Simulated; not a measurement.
Problem. Species: Pa. Configuration: [Rn] 6d1 7s2 7p2 (not the ground configuration). All-electron calculation, Dirac Kohn-Sham, PBEsol, spin-unpolarised, spherical densities, point nucleus; open shells are shared between the two j in proportion to 2j + 1. Program: a radial shooting solver on a logarithmic mesh with Libxc functionals. Some entries of the table are withheld. Estimate them.

| orbital | occ. | eigenvalue (hartree) | <r^2> (bohr^2) | r(max) (bohr) |
|---|---|---|---|---|
| 1s1/2 | 2 | -4144.274 | 0.0002696 | 0.008274 |
| 2s1/2 | 2 | -771.1797 | 0.003982 | 0.04934 |
| 2p1/2 | 2 | -743.2408 | 0.002752 | 0.03532 |
| 2p3/2 | 4 | -610.0035 | 0.003919 | 0.04413 |
| 3s1/2 | 2 | -194.3176 | 0.02576 | 0.1392 |
| 3p1/2 | 2 | (1) | 0.02318 | 0.1290 |
| 3p3/2 | 4 | (2) | 0.02933 | 0.1465 |
| 3d3/2 | 4 | -130.9803 | 0.02204 | 0.1128 |
| 3d5/2 | 6 | -124.7369 | 0.02368 | 0.1174 |
| 4s1/2 | 2 | -49.52777 | 0.1199 | 0.3101 |
| 4p1/2 | 2 | -43.85365 | 0.1198 | 0.3062 |
| 4p3/2 | 4 | -35.91419 | 0.1477 | 0.3404 |
| 4d3/2 | 4 | (3) | 0.1477 | 0.3284 |
| 4d5/2 | 6 | (4) | 0.1566 | 0.3383 |
| 4f5/2 | 6 | -13.53008 | 0.1518 | 0.2885 |
| 4f7/2 | 8 | -13.15259 | 0.1563 | 0.2929 |
| 5s1/2 | 2 | -11.32278 | 0.5195 | (5) |
| 5p1/2 | 2 | (6) | 0.5664 | 0.6666 |
| 5p3/2 | 4 | (7) | 0.6977 | 0.7383 |
| 5d3/2 | 4 | -4.08334 | 0.8881 | 0.8006 |
| 5d5/2 | 6 | -3.80591 | 0.9438 | 0.8242 |
| 6s1/2 | 2 | -2.06339 | 2.409 | 1.365 |
| 6p1/2 | 2 | -1.40587 | 2.955 | 1.482 |
| 6p3/2 | 4 | -1.06228 | 3.741 | 1.656 |
| 6d3/2 | 0.4 | -0.29226 | 7.495 | 2.131 |
| 7s1/2 | 2 | -0.26775 | 14.19 | 3.175 |
| 6d5/2 | 0.6 | -0.26183 | 8.166 | 2.211 |
| 7p1/2 | 0.666667 | -0.13346 | 21.52 | 3.794 |
| 7p3/2 | 1.33333 | -0.09457 | 28.23 | 4.325 |

Solution. 
(1) 3p1/2 eigenvalue (hartree): -181.6583
(2) 3p3/2 eigenvalue (hartree): -151.0508
(3) 4d3/2 eigenvalue (hartree): -26.86980
(4) 4d5/2 eigenvalue (hartree): -25.40601
(5) 5s1/2 r(max) (bohr): 0.6469
(6) 5p1/2 eigenvalue (hartree): -9.13994
(7) 5p3/2 eigenvalue (hartree): -7.27954

Cost: the calculation behind this needed 0.18 s (wall time) on one thread (processor not recorded).
